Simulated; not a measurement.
Ionisation of the berkelium ion Bk+, [Rn] 5f9 7s1, to [Rn] 5f9 as the strength of local exchange is varied. Calculated with a radial shooting solver on a logarithmic mesh with Libxc functionals: Dirac Kohn-Sham, Slater X-alpha exchange (alpha = 2/3 is LDA exchange), no correlation, spin-unpolarised, spherical densities, point nucleus; open shells fill j = l - 1/2 first.

alpha  E(Bk+) (hartree)  exchange (hartree)  IE (eV)  -e of the level emptied (eV)  <r> of it (bohr)
0.614       -32163.0611           -462.3132   11.233                 8.345 (7s1/2)             3.703
0.667       -32202.9939           -502.8802   11.511                 8.620 (7s1/2)             3.661
0.777       -32286.0405           -587.4070   12.106                 9.215 (7s1/2)             3.575
0.858       -32347.3370           -649.9344   12.557                 9.669 (7s1/2)             3.514
0.88        -32364.0065           -666.9589   12.682                 9.795 (7s1/2)             3.497
0.892       -32373.1027           -676.2525   12.750                 9.864 (7s1/2)             3.488
0.913       -32389.0275           -692.5289   12.870                 9.986 (7s1/2)             3.473

NIST Atomic Spectra Database: 11.9 +/- 0.4 eV (semi-empirical). The Delta-SCF value meets it near alpha = 0.74. Spin polarisation and multiplet splitting are left out, so open shells lie too high by an amount that depends on their filling.

Beside tabulated values, note that spin-unpolarised runs miss the spin-polarisation part of the exchange energy of open shells.

Cost: 14 timed runs behind this took 0.28 to 0.31 s of wall time each (median 0.29 s), on one thread (processor not recorded).
